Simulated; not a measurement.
Values are calculated unless marked as measured or tabulated.
All-electron atom: Pa20+ in [Kr] 4d10 4f14 5s1.5 5p6 5d3 6s0.5 (fractional occupations, a model configuration).

Level of theory: scalar-relativistic Kohn-Sham, PBE, spin-polarised, spherical densities, finite nucleus; open shells are filled with parallel spins first (spin-orbit coupling, left out, can overturn this in heavy ions); Fermi nuclear charge, rms radius 5.6995 fm (a radial shooting solver on a logarithmic mesh with Libxc functionals).

Energy parts (eV):
total: -735938.84
kinetic: 861181.99
electron-nucleus: -1827632.11
Hartree: 242635.20
exchange-correlation: -12123.92

Orbitals (lengths in bohr, moments of r in powers of bohr; r(90%) holds 90 % of the orbital's charge):
1s up: occ. 1; eigenvalue (eV) -113337.5; <r^2> 0.0002701; r(90%) 0.0257
1s down: occ. 1; eigenvalue (eV) -113337.2; <r^2> 0.0002701; r(90%) 0.0257
2s up: occ. 1; eigenvalue (eV) -21468.87; <r^2> 0.004040; r(90%) 0.0910
2s down: occ. 1; eigenvalue (eV) -21467.93; <r^2> 0.004040; r(90%) 0.0910
2p up: occ. 3; eigenvalue (eV) -17989.04; <r^2> 0.003590; r(90%) 0.0885
2p down: occ. 3; eigenvalue (eV) -17988.22; <r^2> 0.003590; r(90%) 0.0885
3s up: occ. 1; eigenvalue (eV) -5726.609; <r^2> 0.02585; r(90%) 0.221
3s down: occ. 1; eigenvalue (eV) -5726.116; <r^2> 0.02585; r(90%) 0.221
3p up: occ. 3; eigenvalue (eV) -4756.940; <r^2> 0.02759; r(90%) 0.231
3p down: occ. 3; eigenvalue (eV) -4756.414; <r^2> 0.02759; r(90%) 0.231
3d up: occ. 5; eigenvalue (eV) -3899.758; <r^2> 0.02294; r(90%) 0.217
3d down: occ. 5; eigenvalue (eV) -3899.005; <r^2> 0.02294; r(90%) 0.217
4s up: occ. 1; eigenvalue (eV) -1767.043; <r^2> 0.1192; r(90%) 0.465
4s down: occ. 1; eigenvalue (eV) -1766.070; <r^2> 0.1191; r(90%) 0.465
4p up: occ. 3; eigenvalue (eV) -1448.701; <r^2> 0.1383; r(90%) 0.504
4p down: occ. 3; eigenvalue (eV) -1447.738; <r^2> 0.1382; r(90%) 0.503
4d up: occ. 5; eigenvalue (eV) -1123.088; <r^2> 0.1503; r(90%) 0.534
4d down: occ. 5; eigenvalue (eV) -1121.935; <r^2> 0.1501; r(90%) 0.534
4f up: occ. 7; eigenvalue (eV) -776.6694; <r^2> 0.1484; r(90%) 0.551
4f down: occ. 7; eigenvalue (eV) -775.3994; <r^2> 0.1478; r(90%) 0.550
5s up: occ. 1; eigenvalue (eV) -699.2987; <r^2> 0.4798; r(90%) 0.919
5s down: occ. 0.5; eigenvalue (eV) -694.0501; <r^2> 0.4775; r(90%) 0.917
5p up: occ. 3; eigenvalue (eV) -593.5935; <r^2> 0.5791; r(90%) 1.01
5p down: occ. 3; eigenvalue (eV) -587.7535; <r^2> 0.5776; r(90%) 1.01
5d up: occ. 3; eigenvalue (eV) -477.0112; <r^2> 0.7119; r(90%) 1.13
5d down: occ. 0; eigenvalue (eV) -470.9759; <r^2> 0.7127; r(90%) 1.13
5f up: occ. 0; eigenvalue (eV) -357.8565; <r^2> 0.9288; r(90%) 1.31
5f down: occ. 0; eigenvalue (eV) -352.1321; <r^2> 0.9356; r(90%) 1.32
6s up: occ. 0.5; eigenvalue (eV) -369.1259; <r^2> 1.496; r(90%) 1.60
6s down: occ. 0; eigenvalue (eV) -365.0563; <r^2> 1.503; r(90%) 1.60
6p up: occ. 0; eigenvalue (eV) -325.3875; <r^2> 1.790; r(90%) 1.75
6p down: occ. 0; eigenvalue (eV) -321.6147; <r^2> 1.794; r(90%) 1.75
6d up: occ. 0; eigenvalue (eV) -274.7256; <r^2> 2.215; r(90%) 1.95
6d down: occ. 0; eigenvalue (eV) -271.0043; <r^2> 2.217; r(90%) 1.96
7s up: occ. 0; eigenvalue (eV) -230.2679; <r^2> 3.646; r(90%) 2.47

The highest occupied level is 6s up at -369.13 eV. The configuration is held as typed, so some empty levels lie below it. The spin density at the nucleus is 4753 e/bohr^3 (1s 13, 2s -11, 3s 3, 4s 14, 5s 3433, 6s 1302).

The run behind this took 0.31 s (wall time) on one thread (processor not recorded).
